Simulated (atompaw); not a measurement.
## Logarithmic derivatives: Ac, PAW (atompaw)

actinium (Ac), PAW, made with atompaw 4.2.0.5 (LDA (PW92), non-relativistic). Core [Xe] 4f14 5d10, reference 5f0 6s2 6p6 6d1 7s2 7p0. Waves: 6s (bound): rc 3.00 bohr; 7s (bound): rc 3.00 bohr; 6p (bound): rc 3.00 bohr; 7p (bound, empty): rc 3.00 bohr; 6d (bound): rc 3.00 bohr; 6d channel at 3.95 Ry: rc 3.00 bohr; 5f (bound, empty): rc 3.00 bohr; 5f channel at 4.3 Ry: rc 0.45 bohr. Local part: bessel scheme, radius 2.50 bohr. Core correction: smooth core density matched at 2.05 bohr. Augmentation charge: gaussian compensation charge, radius 2.60 bohr; PAW radius 3.00 bohr; waves and projectors: custom rrkj gramschmidtortho.

The phase is arctan(r·u′/u) with u = r·R(r), unwrapped; energies in Ry, scanned from -4 to 5 Ry. A pole is an energy at which the radial function vanishes at the test radius. The pseudo phase is shifted by a multiple of π to meet the all-electron one at the reference energy, and phase errors are pseudo minus all-electron; the curves can meet again beyond the range given. Levels narrower than the energy grid can be missing from the lists of poles.

| channel | radius (bohr) | reference energy (Ry) | poles, all-electron | poles, pseudo | unbroken range about the reference energy with phases within 0.05 rad | phase error 1 Ry above the reference energy (rad) |
| --- | --- | --- | --- | --- | --- | --- |
| s | 3.01 | -0.25 | -2.17, 3.91 | -2.17, 4.69 | below 0.9 | +0.034 |
| p | 3.01 | -0.11 | -1.07 | -1.08, 1.89 | below 0.7 | -0.143 |
| d | 3.01 | -0.28 | 0.90 | 0.95 | the whole range | +0.009 |
| f | 3.01 | -0.42 | -0.28, 3.89 | -0.27, 3.89 | below 0.8 | +0.032 |

Phases in the d channel:

| E (Ry) | all-electron | pseudo |
| --- | --- | --- |
| -4.00 | 1.391 | 1.398 |
| -3.76 | 1.384 | 1.391 |
| -3.52 | 1.376 | 1.384 |
| -3.28 | 1.367 | 1.375 |
| -3.04 | 1.357 | 1.365 |
| -2.80 | 1.345 | 1.353 |
| -2.56 | 1.331 | 1.340 |
| -2.32 | 1.314 | 1.323 |
| -2.08 | 1.292 | 1.302 |
| -1.84 | 1.265 | 1.275 |
| -1.60 | 1.228 | 1.238 |
| -1.36 | 1.174 | 1.185 |
| -1.12 | 1.091 | 1.102 |
| -0.88 | 0.941 | 0.953 |
| -0.64 | 0.618 | 0.628 |
| -0.40 | -0.125 | -0.123 |
| -0.16 | -0.897 | -0.896 |
| 0.08 | -1.241 | -1.236 |
| 0.32 | -1.400 | -1.393 |
| 0.56 | -1.491 | -1.482 |
| 0.80 | -1.552 | -1.542 |
| 1.04 | -1.597 | -1.587 |
| 1.28 | -1.635 | -1.624 |
| 1.52 | -1.670 | -1.657 |
| 1.76 | -1.704 | -1.691 |
| 2.00 | -1.741 | -1.726 |
| 2.24 | -1.782 | -1.767 |
| 2.48 | -1.834 | -1.817 |
| 2.72 | -1.904 | -1.885 |
| 2.96 | -2.008 | -1.987 |
| 3.20 | -2.182 | -2.159 |
| 3.44 | -2.517 | -2.495 |
| 3.68 | -3.139 | -3.128 |
| 3.92 | -3.782 | -3.782 |
| 4.16 | -4.137 | -4.135 |
| 4.40 | -4.319 | -4.313 |
| 4.64 | -4.424 | -4.415 |
| 4.88 | -4.492 | -4.481 |

Run time: the atompaw run behind this needed 2.3 s of wall time on one thread (processor not recorded).
